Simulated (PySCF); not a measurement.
# How good is the calculation?

Mapped SMILES: `[CH3:1][N:2]([CH3:3])[c:4]1[cH:5][cH:6][cH:7][n:8][cH:9]1`. Hydrogens are named by the atom that carries them.

PySCF 2.14.0 with density-fitted response routines calculation with structure optimised with GFN2-xTB and PBE0/pcSseg-1 with gauge-including orbitals; one averaged value for each set of equivalent atoms, one conformer, non-relativistic Hamiltonian, gas phase.

Reference values: estimated from measurements, as parent shift plus tabulated substituent increment (solution, not stated per compound (mostly CDCl3 or CCl4); Pretsch, Buehlmann, Badertscher, Structure Determination of Organic Compounds, 4th ed. (2009)).
```tsv
atoms	quantity	reference	computed	computed, scaled
C4	δ $^{13}$C	147.0	147.0	141.1
C7	δ $^{13}$C	138.2	142.9	137.1
C9	δ $^{13}$C	135.8	137.6	131.9
C6	δ $^{13}$C	123.8	128.3	122.9
C5	δ $^{13}$C	118.8	120.0	114.8
```

Computed shifts are σ(ref) − σ with the named reference compound (TMS for H and C) calculated as an isolated molecule at the same level. The measured values may be among those fitted. Shieldings were converted by linear fits to measured shifts (mostly CDCl3, TMS scale, for H and C): $^{13}$C (scatter 2.1 ppm rms, 2.3 ppm with the 13 outliers that the fit left out). Occasional misses reach two or three times the rms, and more in compound classes unlike the fitted ones.

How far are the unscaled $^{13}$C shifts from the references?

## Answers

Mean signed difference +2.44 ppm, mean absolute 2.44 ppm over 5 comparisons; the largest is +4.7 ppm at C7 (aromatic CH next to a ring nitrogen).

Time and hardware: the PBE0/pcSseg-1 NMR shielding run behind this (19 atoms in its input) took 28 s of wall time on one thread (processor not recorded).
